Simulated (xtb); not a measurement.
Someone meant to run GFN2-xTB in xtb on spiropentane (C$_{5}$H$_{8}$), singlet, at a GFN2-xTB geometry.

xtb was given this input:
```
$ xtb mol.xyz --gfn 2 --chrg 0 --uhf 0 --json

# file mol.xyz
14

C    -0.00000000    0.00000000   -0.00000000
C    -0.00182361    0.75712103    1.26951912
C    -0.00724090   -0.75692178    1.26961859
C     0.76154884   -0.00280807   -1.26686616
C    -0.75248433    0.00260883   -1.27227155
H    -0.90565533    1.26977259    1.56649558
H     0.90350969    1.26329978    1.57295465
H    -0.91471785   -1.26305341    1.56666197
H     0.89444717   -1.26952623    1.57312105
H     1.26877238   -0.90924239   -1.56522757
H     1.27524566    0.89993416   -1.56534643
H    -1.26403750   -0.90018052   -1.57427020
H    -1.25756421    0.90899603   -1.57438905
```

What the program printed (banner, timings and long lists left out):

```
########################################################################
[ERROR] Program stopped due to fatal error
-2- reading geometry input 'mol.xyz' failed
-1- Error: Atom number missmatch in xyz file
 --> mol.xyz:1:1-2
  |
1 | 14
  | ^^ found 13 atoms in input
  |
########################################################################
```

**Question.** Find the mistake and give the fix.

**Answer.** The first line of the XYZ file counts one atom too many. The program stops before any SCF cycle: `-1- Error: Atom number missmatch in xyz file`. Mend: give the true count.
```diff
 # file mol.xyz
-14
+13
```
The mended run converges to -14.72330 Eh.
